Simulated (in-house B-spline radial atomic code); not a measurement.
Response of Ts VI (Ts5+) as one setting changes: the share of exact exchange in a PBE hybrid. A dash marks a strongly mixed or unbound state. Computed with an all-electron radial atomic-structure program (B-spline basis): linear response of the closed shell [Rn] 5f14 6d10 7s2 with the functional's adiabatic kernel; scalar-relativistic (spin-free one-electron X2C), finite nucleus, no spin-orbit coupling, no double excitations, S, P, D and F terms only; shells from n = 5 respond. Only terms of natural parity with L up to 3 were computed.

The configuration is carried over from the isoelectronic series.

Spin-orbit coupling is strong here, so these LS terms don't match observed levels.

| share of exact exchange in a PBE hybrid | lowest 1P (eV) | lowest 3P, Tamm-Dancoff (eV) | minus highest occupied level (eV) | α (bohr³) |
| --- | --- | --- | --- | --- |
| 0 | 7s → 7p 24.234 | 7s → 7p 21.904 | 71.54 | 5.824 |
| 0.1 | 7s → 7p 24.255 | 7s → 7p 21.868 | 72.12 | 5.837 |
| 0.2 | 7s → 7p 24.273 | 7s → 7p 21.831 | 72.70 | 5.851 |
| 0.3 | ? | ? | ? | ? |
| 0.4 | 7s → 7p 24.301 | 7s → 7p 21.752 | 73.87 | 5.881 |
| 0.5 | ? | ? | ? | ? |
| 0.6 | 7s → 7p 24.317 | 7s → 7p 21.669 | 75.02 | 5.913 |
| 0.7 | 7s → 7p 24.320 | 7s → 7p 21.625 | 75.60 | 5.93 |
| 0.8 | 7s → 7p 24.320 | 7s → 7p 21.580 | 76.18 | 5.947 |
| 0.9 | 7s → 7p 24.317 | 7s → 7p 21.533 | 76.75 | 5.966 |
| 1 | 7s → 7p 24.311 | 7s → 7p 21.486 | 77.33 | 5.985 |

**Question.** What belongs in the row for 0.5?

**Answer.** lowest 1P (eV): 7s → 7p 24.310; lowest 3P, Tamm-Dancoff (eV): 7s → 7p 21.711; minus highest occupied level (eV): 74.45; α (bohr³): 5.896.

**Question.** What belongs in the row for 0.3?

**Answer.** lowest 1P (eV): 7s → 7p 24.289; lowest 3P, Tamm-Dancoff (eV): 7s → 7p 21.792; minus highest occupied level (eV): 73.29; α (bohr³): 5.866.

Cost: 5 timed runs behind this took 5.4 to 7.2 s of wall time each (median 7 s), on one thread of Arm Neoverse N1. The hosts were shared with other jobs.
